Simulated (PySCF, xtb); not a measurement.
C₂H₁₄Si₄, SMILES [SiH3]C([SiH3])C([SiH3])[SiH3]. Other conformers were not sampled.

Harmonic wavenumbers (cm⁻¹) from GFN2-xTB in xtb at its own minimum, in rising order: 39, 113, 113, 123, 148, 157, 158, 178, 201, 282, 344, 466, 490, 511, 512, 520, 533, 543, 618, 659, 715, 771, 773, 777, 782, 788, 789, 789, 798, 803, 805, 814, 825, 834, 846, 1062, 1091, 1103, 1227, 1282, 2219, 2223, 2230, 2231, 2240, 2242, 2249, 2252, 2257, 2258, 2271, 2273, 2846, 2852.

Problem. What does PBE-D3(BJ)/def2-SVP in PySCF 2.14.0 give at its own minimum? (An estimate is asked for; the answer gives what the named calculation found.)

Solution. 44, 92, 117, 123, 142, 144, 145, 194, 196, 244, 279, 449, 525, 537, 546, 569, 574, 626, 691, 713, 749, 793, 812, 865, 869, 883, 901, 905, 909, 911, 913, 914, 916, 917, 923, 1004, 1011, 1046, 1167, 1209, 2149, 2150, 2159, 2161, 2164, 2166, 2167, 2169, 2173, 2173, 2179, 2179, 2928, 2930. Paired by order, the mean absolute difference is 61 cm⁻¹ and the zero-point energies are 81.5 and 82.1 kcal/mol.
